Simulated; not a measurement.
Mulliken charges of CH4AlFSi, SMILES `[F][Al]1[CH2][SiH2]1` from r2SCAN/def2-TZVPP (PBE0-D4/def2-TZVP geometry).

```json
{"atom": "F1", "x (Å)": "-0.647", "y (Å)": "0.298", "z (Å)": "3.010", "charge (e)": "-0.321"}
{"atom": "Al2", "x (Å)": "-0.382", "y (Å)": "0.026", "z (Å)": "1.411", "charge (e)": "0.592"}
{"atom": "C3", "x (Å)": "0.640", "y (Å)": "0.674", "z (Å)": "-0.089", "charge (e)": "-0.409"}
{"atom": "Si4", "x (Å)": "-0.468", "y (Å)": "-0.784", "z (Å)": "-0.753", "charge (e)": "0.101"}
{"atom": "H5", "x (Å)": "1.666", "y (Å)": "0.301", "z (Å)": "0.051", "charge (e)": "0.094"}
{"atom": "H6", "x (Å)": "0.683", "y (Å)": "1.617", "z (Å)": "-0.632", "charge (e)": "0.087"}
{"atom": "H7", "x (Å)": "-1.593", "y (Å)": "-0.279", "z (Å)": "-1.587", "charge (e)": "-0.071"}
{"atom": "H8", "x (Å)": "0.194", "y (Å)": "-1.910", "z (Å)": "-1.467", "charge (e)": "-0.074"}
```

By hand: the dipole of these point charges (1 e Å = 4.8032 D).

Σ q r = (-0.013, -0.105, 0.000) e Å, of length 0.106 e Å = 0.51 D.

How does the dipole of the full density compare? (Best estimate.)

The program gave: (0.119, 0.047, -0.132) e Å, 0.88 D; the point charges give 0.58 times that, at 109° from its direction.

Point charges leave out the atoms' own dipoles, such as those of lone pairs, and Mulliken's split depends on the basis, so the two needn't agree.

Wall-clock times of runs on this molecule (8 atoms): PBE0-D4/def2-TZVPP single point, 1.6 s; PBE0-D4/def2-TZVP relaxation, 18 s; PBE0-D4/def2-TZVP vibrational analysis, 54 s. They ran on 2 threads of Intel Xeon 6975P-C. The hosts were shared, so the times are rough. The program was a development build.
